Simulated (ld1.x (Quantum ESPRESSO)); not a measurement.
**Pr (Z = 59): ultrasoft pseudisation with PBEsol, fully relativistic reference atom.**

ld1.x (Quantum ESPRESSO) 7.5 was run on this input:

```
&input
   title='Pr', zed=59., rel=2, dft='PBESOL', iswitch=3,
   config='[Xe] 4f2 5d1 6s1 6p1', rel_dist='average',
   nld=5, rlderiv=3.10, eminld=-5.0, emaxld=5.0, deld=0.02
 /
 &inputp
   pseudotype=3, tm=.true., lloc=-1, rcloc=2.80,
   nlcc=.true., rcore=1.95,
   which_augfun='PSQ', rmatch_augfun=1.60,
   file_pseudopw='Pr.UPF', file_wfcaegen='ae.wfc', file_wfcncgen='nc.wfc', file_beta='beta', file_chi='chi', file_wfcusgen='us.wfc'
 /
6
5S  1  0   2.00   0.00  1.90  2.45  0.0
6S  2  0   1.00   0.00  1.90  2.45  0.0
5P  2  1   6.00   0.00  2.25  2.85  0.0
6P  3  1   1.00   0.00  2.25  2.85  0.0
5D  3  2   1.00   0.00  1.85  2.30  0.0
5D  3  2   0.00   1.75  1.85  2.30  0.0
 &test
   configts(1)='5s2 5p6 5d1 6s1 6p1'
 /
```

Command:

```bash
ld1.x < Pr.in > Pr.out
```

Output (shortened: banner, matrices, multipoles, cross overlaps and the repeated all-electron block are left out):

```
[... start of the log left out ...]

     Wfc 5S LC norm =  0.99977854 SC norm =  0.00022141 missing  0.00000006

     Wfc 6S LC norm =  0.99997204 SC norm =  0.00002614 missing  0.00000182

     Wfc 5P LC norm =  0.99982324 SC norm =  0.00017668 missing  0.00000008

     Wfc 5P LC norm =  0.99983879 SC norm =  0.00016083 missing  0.00000037

     Wfc 6P LC norm =  0.99998412 SC norm =  0.00001530 missing  0.00000058

     Wfc 6P LC norm =  0.99998556 SC norm =  0.00001208 missing  0.00000235

     Wfc 5D LC norm =  0.99993336 SC norm =  0.00006660 missing  0.00000004

     Wfc 5D LC norm =  0.99993636 SC norm =  0.00005995 missing  0.00000369
      Wfc-us  5S rcutus= 2.453  Estimated cut-off energy=     9.29 Ry
      Wfc-us  6S rcutus= 2.453  Estimated cut-off energy=    18.78 Ry
      Wfc-us  5P rcutus= 2.850  Estimated cut-off energy=    10.72 Ry
      Wfc-us  5P rcutus= 2.850  Estimated cut-off energy=    10.62 Ry
      Wfc-us  6P rcutus= 2.850  Estimated cut-off energy=    20.03 Ry
      Wfc-us  6P rcutus= 2.850  Estimated cut-off energy=    19.73 Ry
      Wfc-us  5D rcutus= 2.276  Estimated cut-off energy=    21.63 Ry
      Wfc-us  5D rcutus= 2.276  Estimated cut-off energy=    21.58 Ry
      Wfc-us  5D rcutus= 2.276  Estimated cut-off energy=    29.74 Ry
      Wfc-us  5D rcutus= 2.276  Estimated cut-off energy=    29.19 Ry

     Q pseudized with Bessel functions
     Expected ecutrho=     153.3946 due to l1=  2   l2=  2

 %%%%%%%%%%%%%%%%%%%%%%%%%%%%%%%%%%%%%%%%%%%%%%%%%%%%%%%%%%%%%%%%%%%%%%%%%%%%%%
     Error in routine chargeps (1):
     negative rho
 %%%%%%%%%%%%%%%%%%%%%%%%%%%%%%%%%%%%%%%%%%%%%%%%%%%%%%%%%%%%%%%%%%%%%%%%%%%%%%

     stopping ...
```

The run stopped because the spherical valence density built from the smooth waves and the augmentation charge turned negative at some radius.

The run took about 0.26 s on one core of a shared server CPU.
